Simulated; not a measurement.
Consider the formal exchange of groups at the Al–C bond: `[CH3][AlH][SiH2]Cl` + `C=CCO` → `C=[CH][AlH][SiH2]Cl` + `CCO`.

Gas-phase electronic energies from the program, PBE0-D4/def2-TZVP geometries. CCSD(T)/CBS adds triple-zeta CCSD(T) − MP2 to the extrapolated MP2 energy (def2 sets, frozen cores). DFT in def2-TZVPP. B3LYP here is the variant with VWN-RPA as its local correlation; programs differ in this. Each species was taken in one conformer, which may not be the lowest.

`[CH3][AlH][SiH2]Cl`:

```xyz
10

C    -1.898   -0.002   -0.066
Al   -0.214   -0.542    0.749
Si    1.930    0.204   -0.216
Cl    1.556    1.360   -1.905
H    -1.757    0.598   -0.967
H    -2.495    0.584    0.642
H    -2.501   -0.878   -0.327
H    -0.180   -1.465    2.045
H     2.744    1.050    0.702
H     2.817   -0.910   -0.656
```

`C=CCO`:

Cartesian coordinates in Å:
```
C -0.596 1.200 0.787
C -0.616 0.207 -0.091
C 0.606 -0.428 -0.664
O 0.646 -1.822 -0.423
H 0.342 1.626 1.134
H -1.507 1.632 1.184
H -1.564 -0.212 -0.421
H 1.504 0.074 -0.278
H 0.614 -0.322 -1.753
H 0.572 -1.955 0.526
```

`C=[CH][AlH][SiH2]Cl`:

```xyz
11

C    -1.388   -1.428   -0.545
C    -0.468   -0.969   -1.400
Al    0.828    0.372   -0.885
Si    0.882    1.323    1.390
Cl   -0.578    0.548    2.655
H    -1.453   -1.072    0.480
H    -2.122   -2.182   -0.826
H    -0.483   -1.387   -2.408
H     1.912    0.916   -1.914
H     0.682    2.800    1.386
H     2.187    1.079    2.068
```

`CCO`:

Z-matrix (Å, degrees):
```
C
C 1 1.513
H 1 1.092 2 110.6
H 1 1.093 2 110.8 3 120.4
H 1 1.095 2 111.1 3 -120.1
O 2 1.413 1 112.9 3 56.8
H 2 1.099 1 110.2 3 -178.8
H 2 1.093 1 110.3 3 -60.9
H 6 0.961 2 108.2 1 58.8
```

```tsv
level	ΔE (kJ/mol)	difference from CCSD(T)/CBS
PBE-D4	5.3	4.1
r2SCAN-D4	5.0	3.8
PBE0-D4	4.0	2.8
B3LYP-D4	1.4	0.2
ωB97X-V	2.2	1.0
ωB97M-V	3.4	2.2
B2PLYP	2.0	0.8
PBE0	5.5	4.3
B3LYP	3.9	2.7
HF/def2-TZVPP	-2.1	-3.3
MP2/def2-TZVPP	0.9	-0.3
CCSD/def2-TZVPP	0.4	-0.8
CCSD(T)/def2-TZVPP	0.1	-1.1
HF/def2-QZVPP	-1.8	-3.0
MP2/CBS(def2)	2.0	0.8
CCSD/CBS(def2)	1.5	0.3
CCSD(T)/CBS	1.2	0
```

Largest T1 diagnostic among the species: 0.011.

CCSD(T)/CBS has its own doubt, a few kJ/mol and more with outer-core shells, so smaller differences from it don't rank the levels.

Wall-clock times of runs on species here (9 to 11 atoms): PBE-D4/def2-TZVPP single point (4 runs), 1.4 to 7 s each; r2SCAN-D4/def2-TZVPP single point (4 runs), 2.6 to 12 s each; B97M-V/def2-TZVPP single point (3 runs), 4.9 to 20 s each; wB97M-V/def2-TZVPP single point (4 runs), 6 to 30 s each; PBE0-D4/def2-TZVP vibrational analysis (3 runs), 60 s to 5.8 min each; CCSD(T)/def2-TZVPP single point (4 runs), 30 s to 9.3 min each. They ran on 2 to 4 threads of AMD EPYC or Arm Neoverse V1 (where recorded). Some hosts were shared with other jobs. The program was a development build.
